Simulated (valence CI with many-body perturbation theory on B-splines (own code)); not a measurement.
Results of a calculation; reference values are marked as such.
**Run record, Bk⁸³⁺**

The program does CI of the valence electrons with many-body perturbation theory for a frozen closed Dirac-Fock core.

Command, and the settings that its task file holds:

```sh
python run_cv.py task.json out
```

```
atom Bk  Z=97  mass_number=247  rms_radius_fm=5.8153
core [Ne]
valence 3s2 3p2
avg = 1
basis = S
breit = 1
cap = 10000
capref = 1200
cscale = 1
de = 0.0
dress = 0
eps = 2e-08
extrap = 1
h = 0.27
hh = 1
l2 = 3
lcore = 4
maxit = 60
n2 = 5
natural = 1
nlev = 20
nno = [3, 3, 3, 2, 1]
nroot = 26
ns = 4
nsp = [3, 3, 2, 1, 0]
pt2 = 1
qed = 1
rpa = 1
s1 = 1
s2 = 1
s3 = 1
screen = 1
tol = 2e-05
whole = 1
```

Log. The first blocks belong to the next ion, which gives the ionisation energy. Fields: 2J, parity (1 odd), roots, reference size, generating configurations, candidates as configurations/state functions, variational space P, stored matrix elements, Davidson steps; e2 is the range of second-order energies in hartree. The first line gives the box (bohr), its intervals, the orbitals and the steps of their self-consistent field. Window is the range of levels sought, series limit the energy at which the first omitted orbital would enter, core excitation an estimate of the first excitation out of the core, left out the lowest levels not solved, and shifts from estimates the range by which levels moved from their first estimate, all in cm⁻¹.

```
rmax 1.0 intervals 52 orbitals 36 references ['3s2 3p2', '3s2 3p 3d', '3s 3p3', '3s2 3d2', '3s 3p2 3d'] scf 2 t 1.1
2J=1 par=1 roots 2 ref 37 generators 2 cand 653/940 P 588/868 nnz 0 it 0
2J=1 par=1 roots 2 ref 37 generators 5 cand 336/477 P 670/988 nnz 0 it 0
   second order: generators 7 cand 480/723 e2 -0.00000 -0.00000
reference levels 484, estimated 117, window 24553865 1/cm; series limit 72672423, core excitation 115199061
2J=0 par=0 roots 3 ref 24 generators 6 cand 1149/1733 P 1912/3023 nnz 8.2e+05 it 3
2J=0 par=0 roots 3 ref 24 generators 9 cand 1268/2083 P 2018/3211 nnz 9.3e+05 it 3
   second order: generators 12 cand 1162/1895 e2 -0.00000 -0.00000
2J=2 par=0 roots 3 ref 41 generators 3 cand 1349/4995 P 1148/3549 nnz 1.4e+06 it 4
2J=2 par=0 roots 3 ref 41 generators 7 cand 2489/10431 P 1914/6600 nnz 4.9e+06 it 4
   second order: generators 9 cand 1723/7380 e2 -0.00001 -0.00000
2J=4 par=0 roots 5 ref 62 generators 8 cand 2785/14039 P 1211/3581 nnz 1.4e+06 it 4
2J=4 par=0 roots 5 ref 62 generators 13 cand 2932/16932 P 2469/9971 nnz 9.4e+06 it 5
   second order: generators 18 cand 1674/10542 e2 -0.00002 -0.00001
2J=4 par=1 roots 7 ref 65 generators 11 cand 3053/16395 P 1122/3586 nnz 1.4e+06 it 4
2J=4 par=1 roots 7 ref 65 generators 18 cand 2971/16814 P 2476/9997 nnz 9.2e+06 it 5
   second order: generators 19 cand 1617/10403 e2 -0.00002 -0.00000
2J=2 par=1 roots 6 ref 53 generators 11 cand 3003/12555 P 1306/3567 nnz 1.3e+06 it 4
2J=2 par=1 roots 6 ref 53 generators 16 cand 2650/11537 P 2486/8163 nnz 5.9e+06 it 5
   second order: generators 19 cand 1952/9629 e2 -0.00002 -0.00000
2J=6 par=1 roots 4 ref 57 generators 7 cand 2704/15860 P 1097/3565 nnz 1.4e+06 it 4
2J=6 par=1 roots 4 ref 57 generators 13 cand 2885/17265 P 2260/9199 nnz 8.1e+06 it 5
   second order: generators 16 cand 1722/11631 e2 -0.00002 -0.00001
2J=6 par=0 roots 2 ref 44 generators 4 cand 2483/14955 P 943/3555 nnz 1.5e+06 it 4
2J=6 par=0 roots 2 ref 44 generators 6 cand 2742/15609 P 1933/8729 nnz 8e+06 it 5
   second order: generators 10 cand 1752/10435 e2 -0.00003 -0.00001
2J=0 par=1 roots 3 ref 20 generators 6 cand 1496/2441 P 1928/3022 nnz 8.2e+05 it 3
2J=0 par=1 roots 3 ref 20 generators 8 cand 1430/2548 P 2017/3162 nnz 8.8e+05 it 4
   second order: generators 11 cand 1341/2408 e2 -0.00001 -0.00000
2J=8 par=0 roots 1 ref 34 generators 3 cand 2019/12197 P 1111/3541 nnz 1.4e+06 it 4
2J=8 par=0 roots 1 ref 34 generators 4 cand 1971/11878 P 1754/6793 nnz 4.9e+06 it 5
   second order: generators 8 cand 1633/9387 e2 -0.00002 -0.00002
2J=8 par=1 roots 1 ref 38 generators 3 cand 1949/10386 P 958/3539 nnz 1.6e+06 it 4
2J=8 par=1 roots 1 ref 38 generators 4 cand 1911/10815 P 1237/4797 nnz 3e+06 it 4
   second order: generators 7 cand 2130/12039 e2 -0.00002 -0.00002
left out: unestimated 35715373, estimated 26597610, shifts from estimates -0 to 98
```

(1) What became of the run, and why?

## Answers

(1) It gave no result: the setting left no core shell for the response of the core. The program said: "need at least one array to concatenate".

Run time: the calculation behind this lasted 13 s of wall time on one thread of Arm Neoverse N1. The host was shared with other jobs.
